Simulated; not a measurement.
# Energy profile

The step: CH₅FOSi ([CH3][O][SiH2][F]) + H₂ → CH₆OSi ([CH3][O][SiH3]) + HF; bonds formed: Si1–H8, F2–H7; bonds broken: Si1–F2, H7–H8 (atoms numbered as in the saddle structure below).

```xyz
11
angstrom
Si -0.6304 0.8891 0.1370
F 1.3396 0.7898 0.3924
O -0.6454 -0.6059 -0.4967
C 0.2054 -1.6895 -0.1860
H -1.8379 1.4363 -0.5332
H -0.7722 1.0737 1.5951
H 0.9214 1.7821 -0.1148
H 0.1548 2.2744 -0.4641
H -0.1434 -2.5544 -0.7521
H 0.1698 -1.9282 0.8813
H 1.2382 -1.4673 -0.4589
```

Electronic energies by CCSD(T) at an estimated basis limit (MP2 extrapolated from triple and quadruple zeta, plus CCSD(T) − MP2 in triple zeta), on PBE0-D4/def2-TZVP structures; CH₇FOSi, closed shell; no counterpoise correction. Basis: def2-TZVPP and def2-QZVPP; cores frozen in the correlated methods. Extrapolation: Hartree–Fock as exp(−7.88 √X), correlation as X^−2.97.

Problem. Give the profile in kJ/mol, counted from the separated reactants. (Judge from chemistry; the value comes from the calculation.)

Solution. The calculation gives:
```csv
point,kJ/mol
"separated: CH₅FOSi (linked as [CH3][O][SiH2][F]; Si1, F2, O3, C4, H5, H6, H9, H10, H11; singlet) + H₂ (H7, H8; singlet)",0.0
start structure,-2.6
saddle,254.6
end structure,125.9
"separated: CH₆OSi (linked as [CH3][O][SiH3]; Si1, O3, C4, H5, H6, H8, H9, H10, H11; singlet) + HF (F2, H7; singlet)",135.5
```

No T1 diagnostic of these runs exceeds 0.013.

For scale, one of the runs: CCSD(T)/def2-TZVPP, 233 basis functions, launched by `dft run in.yaml --threads 4 --pin off --events-out ev --progress --plain --max-ram 9574MiB`. Hardware: 4 CPU threads of an Arm Neoverse V1, shared host. Wall time 92 s; peak host memory 4.2 GiB.
